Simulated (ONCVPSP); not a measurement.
Configuration tests for curium (ONCV)

```json
{
 "Element": "Cm (Z = 96)",
 "Generator": "ONCVPSP 4.0.1",
 "Type": "optimised norm-conserving Vanderbilt (ONCV)",
 "Functional": "PBE",
 "Relativity": "scalar-relativistic",
 "Frozen core": "[Xe] 4f14 5d10",
 "Valence charge": "18",
 "Reference configuration": "5f7 6s2 6p6 6d1 7s1.5 7p0.5",
 "Partial waves": "6s+7s: rc 2.20 bohr, ncon 4, nbas 9, qcut 5 1/bohr, 2 projectors; 6p+7p: rc 3.15 bohr, ncon 3, nbas 8, qcut 3.8 1/bohr, 2 projectors; 6d: rc 2.60 bohr, ncon 4, nbas 7, qcut 3.3 1/bohr, 2 projectors, debl 1.3 Ha; 5f: rc 0.95 bohr, ncon 4, nbas 7, qcut 13.5 1/bohr, local",
 "Local potential": "the f channel",
 "Core correction": "Teter function, fcfact 4.75, rcfact 1.4"
}
```

Energies are relative to the spin-unpolarised reference configuration 5f7 6s2 6p6 6d1 7s1.5 7p0.5; without spin polarisation the order of configurations can differ from experiment. Not all tests gave a result: 1 of 4 tests not solved or not reliable.

| valence configuration | charge | ΔE all-electron (eV) | error AE − PS (meV) |
| --- | --- | --- | --- |
| 5f7 6s2 6p6 6d1 7s2 7p0 | 0 | -1.740 | +0.8 |
| 5f7 6s2 6p6 6d1 7s1 7p0 | +1 | 5.402 | -3.7 |
| 5f7 6s2 6p6 6d1 7s0 7p0 | +2 | 18.234 | -16 |

Levels in the configuration 5f7 6s2 6p6 6d1 7s2 7p0:

```csv
level,all-electron (eV),pseudo (eV)
5f,-6.800,-6.791
6s,-56.052,-56.052
6p,-25.950,-25.955
6d,-2.007,-2.008
7s,-4.527,-4.526
```

Note: ghosts flagged at negative energy: s at -386.3 eV, p at -108.2 eV; GHOST(+) flagged for d at 1.52 eV. A true bound ghost makes a file unfit for plane-wave use.

The ONCVPSP run behind this took 6.3 s (wall time) on one thread (processor not recorded).
